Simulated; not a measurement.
Consider the ligand exchange at a B–C bond: `BCCO` + `N=C(O)[SiH3]` → `B/N=C(/O)[SiH3]` + `CCO`.

Gas-phase electronic energies from the program, PBE0-D4/def2-TZVP geometries. CCSD(T)/CBS is the MP2 limit (def2-TZVPP, def2-QZVPP) plus CCSD(T) − MP2 in def2-TZVPP, frozen cores. Functionals use def2-TZVPP. HSE06 is defined as in plane-wave codes. One conformer a species, not always the lowest.

CCSD(T)/CBS gives -25.8 kcal/mol.

(1) Another level gave -29.3 kcal/mol. Which?
A. PBE-D4/def2-TZVPP
B. MP2/def2-TZVPP
C. HSE06-D4/def2-TZVPP
D. RPA@PBE/def2-TZVPP

Largest T1 diagnostic among the species: 0.015.

## Answers

(1) A. PBE-D4 -29.3, RPA@PBE/def2-TZVPP -25.0, MP2/def2-TZVPP -26.8, HSE06-D4 -27.8 kcal/mol.

Leaving LDA and LC-ωPBE aside and taking each functional with its dispersion term where it has one, the values, not all of them listed here, spread over 4.9 kcal/mol, from BLYP-D4 to ωB97X-V. LDA lies −1.8 kcal/mol from PBE without D4. From PBE to PBE0 (25 % exact exchange), in def2-TZVPP and without D4, ΔE moves by +1.7 kcal/mol.

CCSD(T)/CBS has its own doubt, a few kJ/mol and more with outer-core shells, so smaller differences from it don't rank the levels.

Wall times of runs on species here (9 to 11 atoms): BLYP-D4/def2-TZVPP single point (4 runs), 1.2 to 1.8 s each; PBE0-D4/def2-TZVP vibrational analysis (4 runs), 63 s to 2.2 min each. They ran on 2 to 4 threads of Arm Neoverse V2 or Intel Xeon 6975P-C (where recorded). Some hosts were shared with other jobs. The program was a development build.
